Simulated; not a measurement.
Reactions of CH7GaSi (`[SiH3][CH2][GaH2]`).

Calculated with an electronic-structure code (gas phase, PBE0-D4/def2-TZVP geometries, no zero-point term in ΔE). CCSD(T)/CBS is the MP2 limit (def2-TZVPP, def2-QZVPP) plus CCSD(T) − MP2 in def2-TZVPP, frozen cores. This one scheme is used for every species. Double bonds are as drawn, so ΔE can hold a change between cis and trans. Functionals use def2-TZVPP. Open shells (•) are unrestricted, without spin–orbit coupling. For As, Ga outer-core shells are correlated without core-valence functions, which leaves a few kJ/mol of doubt a bond. Scalar relativity is left out up to krypton. One conformer a species, not always the lowest. Close contacts that the SMILES don't draw, and that count in the energies: Ga···S 2.62 Å in `S[CH2][GaH2]`.

| reaction | PBE-D4 (kcal/mol) | CCSD/CBS(def2) (kcal/mol) |
| --- | --- | --- |
| `[SiH3][CH2][GaH2]` + H₂O → `O[CH2][GaH2]` + SiH₄ | 29.7 | 31.7 |
| `[SiH3][CH2][GaH2]` + H₂S → `S[CH2][GaH2]` + SiH₄ | 10.4 | 13.3 |
| `[SiH3][CH2][GaH2]` → `[CH2][SiH3]`• + `[GaH2]`• | 78.2 | 81.3 |
| `[SiH3][CH2][GaH2]` + `[AsH3]` → `[GaH2][AsH2]` + `C[SiH3]` | -16.2 | -14.8 |
| `[SiH3][CH2][GaH2]` + `[CH3][AlH][OH]` → `[CH3][AlH][O]C[SiH3]` + `[GaH3]` | 27.1 | 30.2 |
| `[SiH3][CH2][GaH2]` → `C[SiH2][GaH2]` | -5.2 | -1.9 |
| `[SiH3][CH2][GaH2]` + `BO` → `BO[SiH3]` + `[CH3][GaH2]` | -13.7 | -17.5 |
| `[SiH3][CH2][GaH2]` → `[CH3][GaH2]` + `[SiH2]` | 59.2 | 57.8 |
| `[SiH3][CH2][GaH2]` + `F/C=C/Cl` → `F/C(=C/Cl)C[SiH3]` + `[GaH3]` | 4.3 | 6.4 |
| `[SiH3][CH2][GaH2]` → `[CH2]` (triplet) + `[SiH3][GaH2]` | 109.1 | 108.2 |

Q: Give the CCSD(T)/CBS values in the same order. (Estimate.)

A: The calculation gave: 32.2, 12.4, 83.9, -14.6, 30.5, -1.8, -16.6, 59.0, 6.3, 111.1 kcal/mol.

Largest T1 diagnostic: 0.015, for `[GaH2]`•.

Wall times of runs on species here (3 to 14 atoms): PBE-D4/def2-TZVPP single point (23 runs), 0.2 to 4 s each on 2 to 4 threads, plus one NVIDIA H100 GPU for one of the runs; PBE0-D4/def2-TZVP vibrational analysis (20 runs), 0.8 s to 3.2 min each on 2 to 4 threads. They ran on various AMD EPYC, Arm Neoverse and Intel Xeon processors (where recorded). Some hosts and some GPUs were shared, and the program was a development build.
